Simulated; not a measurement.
Coulomb parameter of the 4d shell of the rhodium ion Rh3+ in the model configuration [Kr] 4d5 5p1, as a second difference U = [E(n + 0.5) + E(n - 0.5) - 2 E(n)] / (0.5)^2 with all orbitals relaxed. "Bare": the charge of the atom changes with n. "Screened": the 5p shell takes up the change at fixed total charge, which measures U(4d,4d) + U(5p,5p) - 2 U(4d,5p). All-electron calculation, scalar-relativistic Kohn-Sham, PBEsol, spin-unpolarised, spherical densities, point nucleus. Program: a radial shooting solver on a logarithmic mesh with Libxc functionals. Estimate both.

Answer. U(bare) = 14.714 eV, U(screened by 5p) = 2.909 eV, against the Slater integral F0(4d,4d) = 18.569 eV with frozen orbitals.

Timing: 5 timed runs behind this took 0.12 s of wall time each, on one thread (processor not recorded).
